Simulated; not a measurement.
Reactions of AlCl$_{2}$HSe, SMILES `[Cl][Al]([Cl])[SeH]`.

Gas-phase electronic energies from the program, PBE0-D4/def2-TZVP geometries. CCSD(T)/CBS adds triple-zeta CCSD(T) − MP2 to the extrapolated MP2 energy (def2 sets, frozen cores). This one scheme is used for every species, atoms too. Open shells (•) are unrestricted, without spin–orbit coupling. Spin–orbit coupling would lower the free atoms: a little for Al, Cl; clearly for Se. Bonds to Se are less sure, by a few kJ/mol each and by 10 to 20 or more in all where they break to atoms, as the def2 sets lack core-valence functions. Scalar relativity is left out up to krypton. One conformer a species, not always the lowest.

| reaction | CCSD(T)/CBS(def2) (eV) |
| --- | --- |
| `[Cl][Al]([Cl])[SeH]` + `C[SeH]` → `C[Se][Al]([Cl])[Cl]` + H₂Se | ? |
| `[Cl][Al]([Cl])[SeH]` + `CS[SiH3]` → `CS[SiH2][SeH]` + `[Cl][AlH][Cl]` | 0.53 |
| `[Cl][Al]([Cl])[SeH]` → Al• + 2 Cl• + H• + Se• | 15.70 |
| `[Cl][Al]([Cl])[SeH]` + `N=C(O)[SiH2][SiH3]` → `N=C(O)[SiH2][SeH]` + `[SiH3][Al]([Cl])[Cl]` | 0.67 |
| `[Cl][Al]([Cl])[SeH]` + `O[SiH3]` → `O[SiH2][SeH]` + `[Cl][AlH][Cl]` | 0.51 |
| `[Cl][Al]([Cl])[SeH]` + H–F → `[F][Al]([Cl])[Cl]` + H₂Se | ? |
| `[Cl][Al]([Cl])[SeH]` + CH₃SH → `C[S][Al]([Cl])[Cl]` + H₂Se | 0.13 |
| `[Cl][Al]([Cl])[SeH]` + `B1O[SiH2]1` → `[SeH][SiH]1BO1` + `[Cl][AlH][Cl]` | ? |
| `[Cl][Al]([Cl])[SeH]` + CH₃OH → `C[O][Al]([Cl])[Cl]` + H₂Se | -0.11 |
| `[Cl][Al]([Cl])[SeH]` + `C=[N][AlH2]` → `[AlH2]/[N]=C\[SeH]` + `[Cl][AlH][Cl]` | 1.33 |

Fill in the missing values. (An estimate is asked.)

The calculation gave: `[Cl][Al]([Cl])[SeH]` + `C[SeH]` → `C[Se][Al]([Cl])[Cl]` + H₂Se: +0.02 eV; `[Cl][Al]([Cl])[SeH]` + H–F → `[F][Al]([Cl])[Cl]` + H₂Se: -0.54 eV; `[Cl][Al]([Cl])[SeH]` + `B1O[SiH2]1` → `[SeH][SiH]1BO1` + `[Cl][AlH][Cl]`: +0.50 eV.

Largest T1 diagnostic: 0.018, for Al•.

Wall times of runs on species here (2 to 12 atoms): PBE0-D4/def2-TZVP relaxation (22 runs), 0.76 to 98 s each; PBE0-D4/def2-TZVP vibrational analysis (19 runs), 1.2 s to 4.3 min each. They ran on 2 to 4 threads of various AMD EPYC, Arm Neoverse and Intel Xeon processors (where recorded). Some hosts were shared with other jobs. The program was a development build.
